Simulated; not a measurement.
A set of 12 reactions (group exchange), with CCSD(T)/CBS values in kJ/mol:

| reaction | ΔE |
| --- | --- |
| `[OH][Ga]([SH])[Br]` + CH₄ → `[CH3][Ga]([SH])[Br]` + H₂O | 49.2 |
| `BNCOC` + `C[SiH](C)C` → `B[SiH](C)C` + `CNCOC` | 246.3 |
| `[CH3][Zn][CH2]F` + CH₄ → `C[CH2][Zn][CH3]` + H–F | -53.0 |
| `NC[SiH2]S` + `FB[SiH3]` → `NC[SiH2]BF` + `[SiH3]S` | 8.8 |
| `O[Si](F)(Cl)Cl` + SiH₄ → `O[Si]([SiH3])(Cl)Cl` + H–F | 142.9 |
| `B[Se]CC` + `C#CCC` → `BCC#C` + `CC[Se]C` | 102.0 |
| `[NH2][GaH][AlH2]` + `C[SiH2]N[SiH3]` → `C[SiH]([AlH2])N[SiH3]` + `[NH2][GaH2]` | 16.2 |
| `CSC[CH2][AlH2]` + `CCF` → `C[CH](F)[AlH2]` + `CCSC` | 67.3 |
| `C[S][Zn][OH]` + `O/C=C\Cl` → `C/C(Cl)=C\O` + `[OH][Zn][SH]` | -24.3 |
| `CSB(O)F` + `BCCN` → `BCB(O)F` + `CSCN` | 31.6 |
| `CC(C)CS` + `[AlH3]` → `CC(C)[CH2][AlH2]` + H₂S | -38.1 |
| `B[Se]CC` + `C[SiH3]` → `B[Se][SiH2]C` + `CC` | -97.8 |

Gas-phase electronic energies from the program, PBE0-D4/def2-TZVP geometries. CCSD(T)/CBS adds triple-zeta CCSD(T) − MP2 to the extrapolated MP2 energy (def2 sets, frozen cores). This one scheme is used for every species. Double bonds are as drawn, so ΔE can hold a change between cis and trans. DFT in def2-TZVPP. B3LYP here is the variant with VWN-RPA as its local correlation; programs differ in this. For Br, Ga, Se outer-core shells are correlated without core-valence functions, which leaves a few kJ/mol of doubt a bond. Scalar relativity is left out up to krypton. Each species was taken in one conformer, which may not be the lowest. Close contacts that the SMILES don't draw, and that count in the energies: H···Al 2.00 Å in `C[SiH]([AlH2])N[SiH3]`; Al···S 2.49 Å in `CSC[CH2][AlH2]`.

Problem. Give the mean, mean absolute and largest difference (level minus CCSD(T)/CBS, kJ/mol) for: r2SCAN-D4, PBE0-D4, B3LYP-D4, ωB97M-V, r2SCAN, PBE0, HF/def2-TZVPP, MP2/def2-TZVPP, SCS-MP2/def2-TZVPP, CCSD/def2-TZVPP, CCSD(T)/def2-TZVPP, HF/CBS(def2), MP2/CBS(def2), CCSD/CBS(def2). (An estimate is asked.)

Solution. Computed: 
```tsv
level	mean	mean absolute	largest
r2SCAN-D4	2.3	4.7	15.9
PBE0-D4	-1.4	4.0	-13.8
B3LYP-D4	1.8	3.8	19.1
ωB97M-V	1.7	3.6	13.7
r2SCAN	2.7	4.7	16.9
PBE0	-0.3	3.1	11.1
HF/def2-TZVPP	6.5	12.9	33.7
MP2/def2-TZVPP	1.6	3.6	9.2
SCS-MP2/def2-TZVPP	3.2	4.1	12.5
CCSD/def2-TZVPP	1.7	3.5	9.1
CCSD(T)/def2-TZVPP	1.5	2.2	6.5
HF/CBS(def2)	6.6	13.2	36.6
MP2/CBS(def2)	0.1	2.8	-11.3
CCSD/CBS(def2)	0.2	1.9	4.3
```

The largest T1 diagnostic in the set is 0.016, for `[OH][Zn][SH]` (customary mark 0.02).

CCSD(T)/CBS is a level of theory with its own doubt, and the functionals carry their triple-zeta basis error, so these figures describe this set and don't rank the functionals.

Wall-clock times of runs on species here (2 to 16 atoms): PBE0-D4/def2-TZVPP single point (45 runs), 0.15 to 17 s each on 2 to 4 threads, plus one NVIDIA H100 GPU for 2 of the runs; r2SCAN-D4/def2-TZVPP single point (45 runs), 0.45 to 19 s each on 2 to 4 threads, plus one NVIDIA H100 GPU for 2 of the runs; PBE0-D4/def2-TZVP relaxation (45 runs), 0.6 s to 2.6 min each on 2 to 4 threads, plus one NVIDIA H100 GPU for 3 of the runs; PBE0-D4/def2-TZVP vibrational analysis (34 runs), 0.8 s to 8.3 min each on 2 to 4 threads, plus one NVIDIA H100 GPU for one of the runs. They ran on various AMD EPYC, Arm Neoverse and Intel Xeon processors (where recorded). Some hosts and some GPUs were shared, and the program was a development build.
